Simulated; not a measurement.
Program: an electronic-structure code.

Input:

```yaml
crystal:
  periodic: [false, false, false]
  atoms:
    - { symbol: Hf, position_ang: [0.348271, -0.04706, 0.172698] }
    - { symbol: O, position_ang: [-0.785413, 0.654108, 2.165784] }
    - { symbol: H, position_ang: [-1.007594, 1.444481, 1.579108] }
    - { symbol: O, position_ang: [1.443467, -0.135034, -1.42489] }
    - { symbol: H, position_ang: [2.166983, -0.120589, -2.062405] }
    - { symbol: "N", position_ang: [-0.911307, 1.6029, -0.27641] }
    - { symbol: H, position_ang: [-1.900932, 1.484381, -0.529588] }
    - { symbol: H, position_ang: [-0.560603, 2.390838, -0.834927] }
    - { symbol: O, position_ang: [-0.615947, -1.742008, 0.230215] }
    - { symbol: H, position_ang: [-0.638429, -2.645982, -0.113559] }
    - { symbol: F, position_ang: [1.798051, 0.322113, 1.446375] }
    - { symbol: H, position_ang: [-0.083146, 0.960253, 2.772599] }
basis:
  gaussian: { orbitals: def2-SVP }
hamiltonian:
  xc: pbe
  dispersion: d4
neb:
  order_check: false
  images: 9
  f_tol: 0.05
  max_iterations: 8
  optimiser: lbfgs
  climbing: immediate
  final_atoms:
    - { symbol: Hf, position_ang: [0.46923657, -0.01324663, 0.06723571] }
    - { symbol: O, position_ang: [-0.83557312, 0.3816879, 2.08149896] }
    - { symbol: H, position_ang: [-1.11775519, 1.17427083, 1.52079974] }
    - { symbol: O, position_ang: [1.56973717, -0.06132216, -1.52533793] }
    - { symbol: H, position_ang: [2.13933605, -0.10661241, -2.30179715] }
    - { symbol: "N", position_ang: [-0.862849, 1.59878766, -0.27191211] }
    - { symbol: H, position_ang: [-1.77707331, 1.46194472, -0.72262436] }
    - { symbol: H, position_ang: [-0.50746322, 2.50424752, -0.60542861] }
    - { symbol: O, position_ang: [-0.47991425, -1.72955533, 0.02340901] }
    - { symbol: H, position_ang: [-0.9408083, -2.24784675, 0.70231269] }
    - { symbol: F, position_ang: [1.80129209, 0.46170875, 1.42237502] }
    - { symbol: H, position_ang: [-0.20476448, 0.74433689, 2.73446902] }
  initial_path:
    images:
      - { positions_ang: [[0.348271, -0.04706, 0.172698], [-0.785413, 0.654108, 2.165784], [-1.007594, 1.444481, 1.579108], [1.443467, -0.135034, -1.42489], [2.166983, -0.120589, -2.062405], [-0.911307, 1.6029, -0.27641], [-1.900932, 1.484381, -0.529588], [-0.560603, 2.390838, -0.834927], [-0.615947, -1.742008, 0.230215], [-0.638429, -2.645982, -0.113559], [1.798051, 0.322113, 1.446375], [-0.083146, 0.960253, 2.772599]] }
      - { positions_ang: [[0.28074914, -0.03811008, 0.1393434], [-0.61887436, 0.53266482, 2.21765673], [-0.97494001, 1.10249243, 1.81972728], [1.54482711, -0.09493225, -1.28277878], [2.19454201, -0.27141234, -1.81338718], [-0.95233766, 1.63043016, -0.37084748], [-1.94824186, 1.51488782, -0.62643557], [-0.57576668, 2.448796, -0.83706272], [-0.6732534, -1.74249634, 0.05730342], [-0.77579791, -2.55938368, -0.06000037], [1.66642221, 0.63044148, 1.29110218], [0.0860724, 1.01502297, 2.5903791]] }
      - { positions_ang: [[0.21322728, -0.02916015, 0.10598879], [-0.45233573, 0.41122165, 2.26952945], [-0.94228602, 0.76050387, 2.06034655], [1.64618722, -0.0548305, -1.14066756], [2.22210102, -0.42223567, -1.56436936], [-0.99336833, 1.65796032, -0.46528496], [-1.99555172, 1.54539463, -0.72328313], [-0.59093035, 2.506754, -0.83919844], [-0.73055979, -1.74298468, -0.11560816], [-0.91316682, -2.47278537, -0.00644174], [1.53479343, 0.93876995, 1.13582936], [0.25529081, 1.06979295, 2.4081592]] }
      - { positions_ang: [[0.14570542, -0.02021023, 0.07263419], [-0.28579709, 0.28977847, 2.32140218], [-0.90963204, 0.4185153, 2.30096583], [1.74754733, -0.01472875, -0.99855634], [2.24966003, -0.57305901, -1.31535154], [-1.03439899, 1.68549048, -0.55972244], [-2.04286158, 1.57590145, -0.8201307], [-0.60609403, 2.564712, -0.84133416], [-0.78786619, -1.74347302, -0.28851975], [-1.05053572, -2.38618705, 0.04711688], [1.40316464, 1.24709843, 0.98055654], [0.42450921, 1.12456292, 2.2259393]] }
      - { positions_ang: [[0.07818357, -0.0112603, 0.03927959], [-0.11925846, 0.16833529, 2.3732749], [-0.87697805, 0.07652674, 2.5415851], [1.84890744, 0.025373, -0.85644512], [2.27721905, -0.72388235, -1.06633373], [-1.07542965, 1.71302065, -0.65415992], [-2.09017144, 1.60640826, -0.91697827], [-0.62125771, 2.62267, -0.84346988], [-0.84517258, -1.74396136, -0.46143133], [-1.18790463, -2.29958873, 0.10067551], [1.27153585, 1.5554269, 0.82528372], [0.59372761, 1.17933289, 2.0437194]] }
      - { positions_ang: [[0.01066171, -0.00231038, 0.00592499], [0.04728018, 0.04689211, 2.42514763], [-0.84432406, -0.26546183, 2.78220438], [1.95026755, 0.06547475, -0.7143339], [2.30477806, -0.87470569, -0.81731591], [-1.11646031, 1.74055081, -0.7485974], [-2.1374813, 1.63691508, -1.01382583], [-0.63642139, 2.680628, -0.84560559], [-0.90247898, -1.7444497, -0.63434291], [-1.32527354, -2.21299041, 0.15423414], [1.13990707, 1.86375538, 0.6700109], [0.76294602, 1.23410287, 1.8614995]] }
      - { positions_ang: [[0.10237668, -0.00449763, 0.01818713], [-0.12929048, 0.11385127, 2.3564179], [-0.89901029, 0.0224847, 2.52992345], [1.87416147, 0.04011537, -0.8765347], [2.27168966, -0.72108703, -1.11421216], [-1.06573805, 1.71219818, -0.65326034], [-2.0653997, 1.60192101, -0.95558554], [-0.61062975, 2.64535191, -0.7975702], [-0.81796603, -1.74147083, -0.50279253], [-1.24838049, -2.21996168, 0.26384985], [1.27218407, 1.58334605, 0.82048372], [0.56940392, 1.13614967, 2.03609341]] }
      - { positions_ang: [[0.19409165, -0.00668488, 0.03044928], [-0.30586114, 0.18081043, 2.28768816], [-0.95369651, 0.31043124, 2.27764252], [1.79805539, 0.01475599, -1.03873551], [2.23860125, -0.56746838, -1.4111084], [-1.01501579, 1.68384555, -0.55792328], [-1.9933181, 1.56692694, -0.89734524], [-0.58483812, 2.61007581, -0.7495348], [-0.73345309, -1.73849195, -0.37124214], [-1.17148744, -2.22693295, 0.37346556], [1.40446108, 1.30293673, 0.97095655], [0.37586182, 1.03819648, 2.21068731]] }
      - { positions_ang: [[0.28580662, -0.00887213, 0.04271142], [-0.4824318, 0.24776959, 2.21895843], [-1.00838274, 0.59837777, 2.02536159], [1.72194932, -0.01060339, -1.20093631], [2.20551285, -0.41384972, -1.70800465], [-0.96429352, 1.65549292, -0.46258622], [-1.92123651, 1.53193287, -0.83910495], [-0.55904649, 2.57479971, -0.7014994], [-0.64894014, -1.73551308, -0.23969176], [-1.0945944, -2.23390421, 0.48308127], [1.53673808, 1.0225274, 1.12142937], [0.18231972, 0.94024328, 2.38528121]] }
      - { positions_ang: [[0.3775216, -0.01105938, 0.05497357], [-0.65900246, 0.31472874, 2.1502287], [-1.06306896, 0.8863243, 1.77308067], [1.64584324, -0.03596278, -1.36313712], [2.17242445, -0.26023107, -2.0049009], [-0.91357126, 1.62714029, -0.36724917], [-1.84915491, 1.49693879, -0.78086466], [-0.53325486, 2.53952361, -0.653464], [-0.5644272, -1.73253421, -0.10814137], [-1.01770135, -2.24087548, 0.59269698], [1.66901509, 0.74211808, 1.2719022], [-0.01122238, 0.84229009, 2.55987512]] }
      - { positions_ang: [[0.46923657, -0.01324663, 0.06723571], [-0.83557312, 0.3816879, 2.08149896], [-1.11775519, 1.17427083, 1.52079974], [1.56973717, -0.06132216, -1.52533793], [2.13933605, -0.10661241, -2.30179715], [-0.862849, 1.59878766, -0.27191211], [-1.77707331, 1.46194472, -0.72262436], [-0.50746322, 2.50424752, -0.60542861], [-0.47991425, -1.72955533, 0.02340901], [-0.9408083, -2.24784675, 0.70231269], [1.80129209, 0.46170875, 1.42237502], [-0.20476448, 0.74433689, 2.73446902]] }
  n_images: 5
```

Launched with:

```bash
$ dft run input.yaml --threads 4 --pin off --max-ram 5120MiB --backend cpu --events-out ev --progress --plain --runs-dir out
```

Task: What happens when this is run?

Result: The input was rejected before any iteration.

```
Error: YAML parse error: error: line 54 column 3: unknown field `n_images`, expected one of images, spring, climbing, order_check, relax_end_points, f_tol, exx_force_gate, max_iterations, max_displacement, density_extrapolation, optimiser, initial_path, freeze_fraction, magnetization_jump, magnetization_bend, levels_near_fermi, parallel_images, constraints, final_atoms
  --> <input>:54:3
   |
52 |       - { positions_ang: [[0.3775216, -0.01105938, 0.05497357], [-0…
53 |       - { positions_ang: [[0.46923657, -0.01324663, 0.06723571], [-…
54 |   n_images: 5
   |   ^ unknown field `n_images`, expected one of images, spring, climbing, order_check, relax_end_points, f_tol, exx_force_gate, max_iterations, max_displacement, density_extrapolation, optimiser, initial_path, freeze_fraction, magnetization_jump, magnetization_bend, levels_near_fermi, parallel_images, constraints, final_atoms
```

Cost: the PBE-D4/def2-SVP path search behind this (12 atoms in its input) lasted 0.02 s of wall time on 4 threads of Arm Neoverse V2. The host was shared, so the time is rough. The program was a development build.
